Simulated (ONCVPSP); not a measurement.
## Building the ONCV potential for hafnium (PBE, fully relativistic).

```
Element                 : hafnium (Hf)
Generator               : ONCVPSP 4.0.1
Type                    : optimised norm-conserving Vanderbilt (ONCV)
Functional              : PBE
Relativity              : fully relativistic
Frozen core             : [Xe] 4f14
Valence charge          : 4
Reference configuration : 5d2 6s1 (charge +1)
Partial waves           : 6s: rc 2.90 bohr, ncon 4, nbas 8, qcut 1.9 1/bohr, local; p scattering state at 0.13 Ha: rc 3.15 bohr, ncon 4, nbas 9, qcut 2.4 1/bohr, 1 projector; 5d: rc 2.05 bohr, ncon 5, nbas 9, qcut 5.1 1/bohr, 2 projectors, debl 3.1 Ha
Local potential         : the s channel
Core correction         : Teter function, fcfact 4.25, rcfact 1.15
```

Open shells are filled in proportion to 2j + 1.

All-electron outer shells of the reference configuration (PBE, scalar-relativistic, ld1.x):

| shell | level (eV) | outermost node (bohr) | outermost maximum (bohr) |
| --- | --- | --- | --- |
| 4f | -23.76 | – | 0.45 |
| 6s | -10.97 | 1.36 | 2.78 |
| 5d | -9.21 | 0.67 | 1.67 |

Task: Is a potential produced?

Result: No. ONCVPSP 4.0.1 stopped with "test_data: rc < rc(lloc) for l = 2. Not allowed.": the input breaks a rule of the program: no channel may have a smaller radius than the local channel.

Time and hardware: the ONCVPSP run behind this lasted 0.01 s of wall time on one thread (processor not recorded).
